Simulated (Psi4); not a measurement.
CHCl₂ (SMILES Cl[CH-]Cl), charge -1, singlet, geometry from GFN2-xTB (a gas-phase anion, which may not be bound at this level); Psi4 1.11 with WB97X/6-31G.

Starting point, a job that works:

Input for Psi4:
```
memory 2 GB

molecule {
-1 1
  C    -0.12314110   -0.01095061    0.90506640
  Cl   -0.00135195    1.46667290   -0.18181659
  Cl   -0.00783095   -1.46169315   -0.21812909
  H     0.89495595   -0.01895205    1.36867808
}

set basis 6-31g

energy('wb97x')
print_variables()
```

It converges to -958.96529 Eh.

Edit:
```diff
-}
```

### Question
What does the program do after this edit?

### Answer
The molecule block isn't closed. The program stops before any SCF cycle: `SyntaxError: '{' was never closed`.

Edit:
```diff
 molecule {
--1 1
+1 -1
```

### Question
What does the program do after this edit?

### Answer
Charge and multiplicity are swapped. The program stops before any SCF cycle: `qcelemental.exceptions.MoleculeFormatError: Unprocessable Molecule remnants under [psi4, xyz, xyz+, psi4+]:`.

Edit:
```diff
 set basis 6-31g
+set docc [22, 1]
```

### Question
What does the program do after this edit?

### Answer
docc doesn't fit the electrons and irreps. The program stops before any SCF cycle: `Fatal Error: Got 23 alpha electrons, expected 21.`.

Edit:
```diff
 -1 1
+C    -0.12314110   -0.01095061    0.90506640
```

### Question
Predict the outcome of the edited job.

### Answer
The line of atom 1 was pasted twice. The program stops before any SCF cycle: `qcelemental.exceptions.ValidationError: Following atoms are too close: [(0, np.int64(1), np.float64(0.0))]`.
